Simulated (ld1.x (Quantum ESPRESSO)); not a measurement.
## Ac (Z = 89): variants of one PAW potential

Base potential:

ld1.x (Quantum ESPRESSO) 7.5 input, shortened:

```
&input
   title='Ac', zed=89., rel=1, dft='BP', iswitch=3,
   config='[Rn] 5f0 6d1 7s1 7p0'
 /
 &inputp
   pseudotype=3, lpaw=.true., tm=.true., lloc=-1, rcloc=3.65,
   nlcc=.true., new_core_ps=.true., rcore=1.00,
   which_augfun='BESSEL', rmatch_augfun=1.15
 /
8
6S  1  0   2.00   0.00  2.25  2.65  0.0
7S  2  0   1.00   0.00  2.25  2.65  0.0
6P  2  1   6.00   0.00  3.25  3.80  0.0
7P  3  1   0.00   0.00  3.25  3.80  0.0
6D  3  2   1.00   0.00  2.65  3.50  0.0
6D  3  2   0.00   2.90  2.65  3.50  0.0
5F  4  3   0.00   0.00  1.50  1.65  0.0
5F  4  3   0.00  -0.10  1.50  1.65  0.0
 &test
   configts(1)='5f0 6s2 6p6 6d1 7s1 7p0'
 /
```

All-electron outer shells of the reference configuration (BP86, scalar-relativistic, ld1.x):

| shell | level (eV) | outermost node (bohr) | outermost maximum (bohr) |
| --- | --- | --- | --- |
| 5p | -181.09 | 0.43 | 0.75 |
| 5d | -86.05 | 0.45 | 0.86 |
| 6s | -46.52 | 0.83 | 1.45 |
| 6p | -25.99 | 0.95 | 1.75 |
| 7s | -8.87 | 1.89 | 3.57 |
| 6d | -7.60 | 1.17 | 2.58 |
| 5f | -5.73 | 0.47 | 1.25 |
| 7p | -5.26 | 2.36 | 4.65 |

Cutoffs, loose and tight: the cutoffs (Ry, on a coarse ladder) from which the occupation-weighted sum of valence levels, in a spherical-Bessel basis at the reference potential, stays within 10 and 1 mRy of its value at 400 Ry. They do not see the model core or the augmentation charge, which bear on the density cutoff. Test errors are all-electron minus pseudo excitation energies from the reference, over the configurations 5f0 6s2 6p6 6d1 7s2 7p0; 5f0 6s2 6p6 6d1 7s0 7p0; 5f0 6s2 6p6 6d0 7s0 7p0; 5f1 6s2 6p6 6d0 7s1 7p0; 5f0 6s2 6p6 6d1.5 7s1.5 7p0; 5f0 6s2 6p6 6d1 7s1 7p1; 5f0 6s2 6p6 6d1 7s1.5 7p0. A dash means not determined; rows that change the core or the reference have their own tests.

For the base: The cutoffs count occupied waves only; the empty 5f level needs 45 Ry at the loose tolerance.

Cutoffs are not given where the Bessel-basis levels miss the radial ones by over 6 mRy, ghosts where they miss by over 20 mRy; a channel whose overlap is not positive is not tested.

```tsv
change	outcome	cutoff, loose	cutoff, tight	bound ghosts	largest test error (meV)
base	generated	10 Ry	15 Ry	none	test run stopped at test 1 of 7 (negative rho)
all radii but the core radius scaled by about 0.76 (s 2.02, p 2.90, d 2.66, f 1.26 bohr, rcut 1.72/2.48/2.02/1.14); local potential all-electron potential smoothed inside 2.78 bohr (lloc = -1); augmentation BESSEL, radius 0.88 bohr	failed: new_paw_hamiltonian: negative rho	–	–	–	–
all radii but the core radius scaled by about 0.83 (s 2.20, p 3.16, d 2.90, f 1.38 bohr, rcut 1.88/2.70/2.20/1.24); local potential all-electron potential smoothed inside 3.04 bohr (lloc = -1); augmentation BESSEL, radius 0.96 bohr	failed: new_paw_hamiltonian: negative rho	–	–	–	–
all radii but the core radius scaled by about 0.89 (s 2.36, p 3.38, d 3.12, f 1.48 bohr, rcut 2.00/2.90/2.36/1.34); local potential all-electron potential smoothed inside 3.26 bohr (lloc = -1); augmentation BESSEL, radius 1.02 bohr	failed: new_paw_hamiltonian: negative rho	–	–	–	–
all radii but the core radius scaled by about 1.22 (s 3.22, p 4.62, d 4.26, f 2.00 bohr, rcut 2.74/3.96/3.22/1.82); local potential all-electron potential smoothed inside 4.44 bohr (lloc = -1); augmentation BESSEL, radius 1.40 bohr	generated	8 Ry	10 Ry	none	test run stopped at test 2 of 7 (negative rho), 1 before it not solved
all radii but the core radius scaled by about 1.31 (s 3.48, p 5.00, d 4.60, f 2.16 bohr, rcut 2.96/4.26/3.48/1.98); local potential all-electron potential smoothed inside 4.80 bohr (lloc = -1); augmentation BESSEL, radius 1.52 bohr	generated	8 Ry	10 Ry	none	test run stopped at test 1 of 7 (negative rho)
all radii but the core radius scaled by about 1.39 (s 3.68, p 5.28, d 4.86, f 2.30 bohr, rcut 3.12/4.52/3.68/2.08); local potential all-electron potential smoothed inside 5.08 bohr (lloc = -1); augmentation BESSEL, radius 1.60 bohr	generated	8 Ry	8 Ry	none	test run stopped at test 1 of 7 (negative rho)
```

Question: What comes out with this change to the base: all radii but the core radius scaled by about 1.07 (s 2.82, p 4.06, d 3.74, f 1.76 bohr, rcut 2.40/3.48/2.82/1.60); local potential all-electron potential smoothed inside 3.90 bohr (lloc = -1); augmentation BESSEL, radius 1.22 bohr?

Answer: outcome: generated, overlap not positive; bound ghosts: not determined (overlap not positive); largest test error (meV): test run stopped at test 1 of 7 (negative rho). A file whose overlap is not positive is unfit for use, and its test errors describe a broken file.

Question: What comes out with this change to the base: all radii but the core radius scaled by about 1.15 (s 3.04, p 4.36, d 4.02, f 1.90 bohr, rcut 2.58/3.74/3.04/1.72); local potential all-electron potential smoothed inside 4.20 bohr (lloc = -1); augmentation BESSEL, radius 1.32 bohr?

Answer: outcome: generated; cutoff, loose: 10 Ry; cutoff, tight: 12 Ry; bound ghosts: none; largest test error (meV): test run stopped at test 1 of 7 (negative rho).

Reading the sweep of the scale of all radii but the core radius (base = 1) (base included, trends over the rows without a ghost): The loose cutoff stays near 8 Ry. The generation fails at 0.76, 0.83, 0.89.

Run times: 9 timed runs behind this (3 unconverged or failed) lasted 0.25 to 3.3 s of wall time each (median 1.9 s), on one thread (processor not recorded).
